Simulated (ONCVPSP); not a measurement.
## Plane-wave convergence, ONCV potential for Th

```json
{"Element": "thorium (Th)", "Generator": "ONCVPSP 4.0.1", "Type": "optimised norm-conserving Vanderbilt (ONCV)", "Functional": "PBE", "Relativity": "scalar-relativistic", "Frozen core": "[Xe] 4f14", "Valence charge": "22", "Reference configuration": "5d10 6s2 6p6 6d2 7s2", "Partial waves": "6s+7s: rc 2.50 bohr, ncon 5, nbas 8, qcut 4.3 1/bohr, 2 projectors; 6p: rc 2.10 bohr, ncon 4, nbas 7, qcut 4.3 1/bohr, 1 projector; 5d+6d: rc 1.25 bohr, ncon 4, nbas 9, qcut 10.2 1/bohr, 2 projectors; f scattering state at 0.36 Ha: rc 2.60 bohr, ncon 3, nbas 8, qcut 3.8 1/bohr, 2 projectors, debl 2.7 Ha", "Local potential": "polynomial inside 0.95 bohr (lpopt 4, dvloc0 -1 Ha)", "Core correction": "Teter function, fcfact 2.75, rcfact 1.05"}
```

In the f channel the program set the typed energies aside and used -0.140, 2.560 Ha.

**Question.** For each optimised wave give the share of its norm inside rc, the residual kinetic energy above qcut (Ha) and the cutoffs (Ha) for errors of 10, 1, 0.1 and 0.01 mHa per electron.

**Answer.**

| wave | norm inside rc | residual KE | 10 mHa | 1 mHa | 0.1 mHa | 0.01 mHa |
| --- | --- | --- | --- | --- | --- | --- |
| 6s | 0.963 | 5.9e-04 | 6.5 | 8.9 | 22.8 | 28.0 |
| 7s | 0.095 | 3.6e-04 | 5.4 | 8.3 | 14.5 | 28.9 |
| 6p | 0.679 | 2.3e-03 | 6.8 | 15.4 | 31.6 | 38.4 |
| 5d | 0.852 | 2.6e-06 | 32.8 | 39.6 | 45.2 | 49.5 |
| 6d | 0.035 | 1.0e-06 | 26.0 | 34.1 | 40.8 | 46.1 |
| f projector 1 | 0.898 | 9.9e-02 | 37.5 | 62.9 | not reached | not reached |
| f projector 2 | 0.202 | 7.6e-01 | 50.3 | 79.0 | not reached | not reached |

The occupied waves need 40 Ha and 45 Ha for 1 and 0.1 mHa. Note: ghosts flagged at negative energy: s at -242.2 eV, p at -160.8 eV, f at -325.4 eV; no localised positive-energy state flagged. A true bound ghost makes a file unfit for plane-wave use. 1 of 4 tests not solved or not reliable.

The ONCVPSP run behind this took 6.1 s of wall time on one thread (processor not recorded).
